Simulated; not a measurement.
Consider the hydrogenolysis of the Si–N bond: `CB[SiH](N)N` + H₂ → `CB[SiH2]N` + NH₃.

Program: an electronic-structure code. Geometries: PBE0-D4/def2-TZVP. ΔE: electronic, gas phase. CCSD(T)/CBS is the MP2 limit (def2-TZVPP, def2-QZVPP) plus CCSD(T) − MP2 in def2-TZVPP, frozen cores. This one scheme is used for every species. DFT in def2-TZVPP. One conformer a species, not always the lowest.

`CB[SiH](N)N`:

```xyz
14

C    -1.355    0.604   -1.551
B     0.127    0.658   -1.082
Si    0.889   -0.380    0.475
N    -0.227   -1.620    0.888
N     1.116    0.609    1.876
H    -1.746    1.553   -1.930
H    -2.066    0.162   -0.850
H    -1.322   -0.061   -2.433
H     0.871    1.389   -1.684
H     2.281   -0.856    0.190
H    -0.036   -2.291    1.614
H    -0.869   -1.982    0.203
H     1.991    1.087    2.016
H     0.346    1.127    2.267
```

H₂:

Cartesian coordinates in Å:
```
H -0.262 -0.089 -0.251
H 0.262 0.089 0.251
```

`CB[SiH2]N`:

Z-matrix (Å, degrees):
```
C
B 1 1.555
H 1 1.091 2 116.6
H 1 1.102 2 106.0 3 -119.8
H 1 1.095 2 111.8 3 127.0
Si 2 2.013 1 122.7 3 11.2
H 2 1.204 1 117.3 3 -172.6
N 6 1.726 2 111.4 1 -169.8
H 6 1.493 2 111.6 1 -49.2
H 6 1.505 2 106.3 1 64.3
H 8 1.007 6 118.8 2 -38.1
H 8 1.007 6 120.8 2 179.0
```

NH₃:

```xyz
4

N     0.171    0.220    0.046
H     0.568   -0.644    0.394
H    -0.726    0.340    0.501
H    -0.013    0.085   -0.941
```

```tsv
level	ΔE (kJ/mol)
r2SCANh-D4	36.3
r2SCAN	35.7
PBE0	25.3
CCSD(T)/def2-SVP	17.7
```

**Question.** What does CCSD(T)/CBS give? (Best estimate.)

**Answer.** The program gave: +35.7 kJ/mol. The listed levels differ from it by 0.6, 0.0, -10.4, -18.0 kJ/mol.

Largest T1 diagnostic among the species: 0.011.

The D4 term adds +9.7 kJ/mol with B3LYP and +5.4 kJ/mol with PBE0; it sums over pairs of atoms, weighted by their polarisabilities, and B3LYP, whose exchange is more repulsive, gets the larger term. At CCSD(T), def2-SVP lies −18.1 kJ/mol from the extrapolated value and def2-TZVPP −3.0 kJ/mol.

B3LYP here is the variant with VWN-RPA as its local correlation; programs differ in this.

CCSD(T)/CBS has its own doubt, a few kJ/mol and more with outer-core shells, so smaller differences from it don't rank the levels.

Wall-clock times of runs on species here (2 to 14 atoms): PBE0-D4/def2-TZVPP single point (4 runs), 0.05 to 4.1 s each on 2 to 4 threads; CCSD(T)/def2-SVP single point (4 runs), 0.1 to 19 s each on 2 to 4 threads; CCSD(T)/def2-QZVPP single point (2 runs), 0.15 to 10 s each on 2 threads; MP2/def2-QZVPP single point (2 runs), 24 to 28 s each on 2 to 4 threads; PBE0-D4/def2-TZVP vibrational analysis (4 runs), 0.15 s to 9.6 min each on 2 to 4 threads; CCSD(T)/def2-TZVPP single point (4 runs), 0.1 s to 9.4 min each on 2 to 4 threads. They ran on AMD EPYC 7R13 or Arm Neoverse V2 (where recorded). Some hosts were shared, so the times are rough. The program was a development build.
